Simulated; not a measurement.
Geometry (Å), basis def2-TZVPD:
```xyz
3

Zr     0.45549     0.30104    -0.20347
O     -0.63069     1.35966    -1.04649
Cl    -0.77495    -1.34818     0.97122
```

Output of a run of the program:

```
Functional definition: PBE0
integrals: 0.05 GiB planned
891 factors; their error is unknown
mean field: 0.44 GiB planned
mean field evaluation 1: about -15813.1188 eV, gradient 1.2e2 eV
mean field evaluation 2: about -15477.6790 eV, gradient 3.3e2 eV
mean field evaluation 4: about -15835.7203 eV, gradient 3.7e1 eV
mean field evaluation 8: about -15839.5480 eV, gradient 2.1e-1 eV
mean field evaluation 16: about -15839.6040 eV, gradient 1.1e-4 eV
mean field -15839.60399774 eV, -582.0947104477 hartree, gradient 1.3e-5 eV, S^2 0.000000; 0 other end points of the search recorded, 0 dependent functions left out
reference -15839.60403958 eV, -582.0947119853 hartree; 18, 18 occupied and 108, 108 virtual orbitals, 891 factors
Total energy: -15839.60403958 eV, -582.0947119853 hartree
```

Q: Write an input that produces this run.

A: One answer among several that fit: 
Input:
```yaml
crystal:
  periodic: [false, false, false]
  atoms:
    - {symbol: Zr, position_ang: [0.45549064, 0.30104354, -0.20346954]}
    - {symbol: O, position_ang: [-0.63069260, 1.35966071, -1.04649118]}
    - {symbol: Cl, position_ang: [-0.77494616, -1.34817808, 0.97121829]}
basis:
  gaussian:
    orbitals: def2-TZVPD
hamiltonian:
  xc: {name: PBE0}
total_charge: 1
```

This state (charge 1, singlet) is run at the relaxed geometry of the species with charge 0 and multiplicity 2.
